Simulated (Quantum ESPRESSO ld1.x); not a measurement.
All-electron atom: Ta LI in [Ar] 3d5. Method: scalar-relativistic Kohn-Sham, LDA (Slater exchange, Perdew-Zunger correlation), spin-polarised, spherical densities, point nucleus; open shells are filled with parallel spins first; computed with ld1.x of Quantum ESPRESSO 7.5.

Unscreened Slater integrals over Kohn-Sham orbitals (eV). They are taken over the spin-up orbitals.

integral    value
F0(3d,3d)  142.70
F2(3d,3d)  73.638
F4(3d,3d)  47.604
F0(3d,3p)  132.36
F2(3d,3p)  63.563
G1(3d,3p)  67.765
G3(3d,3p)  45.373
F0(3d,3s)  131.39
G2(3d,3s)  52.464
F0(3d,2p)  180.92
F2(3d,2p)  54.510
G1(3d,2p)  51.039
G3(3d,2p)  29.404
F0(3p,3p)  126.38
F2(3p,3p)  63.271
F0(3p,3s)  125.38
G1(3p,3s)  81.567
F0(3p,2p)  167.76
F2(3p,2p)  42.327
G0(3p,2p)  16.941
G2(3p,2p)  18.653
F0(3s,3s)  124.70
F0(3s,2p)  163.43
G1(3s,2p)  16.732
F0(2p,2p)  353.29
F2(2p,2p)  166.98

Derived for the open shells (J is the average intra-shell exchange parameter used in DFT+U). 3d: Racah B = F2/49 - 5 F4/441 = 0.9631 eV, C = 35 F4/441 = 3.778 eV, C/B = 3.92, F4/F2 = 0.646, J = (F2 + F4)/14 = 8.660 eV.

The calculation behind this took 1.5 s on one thread (processor not recorded).
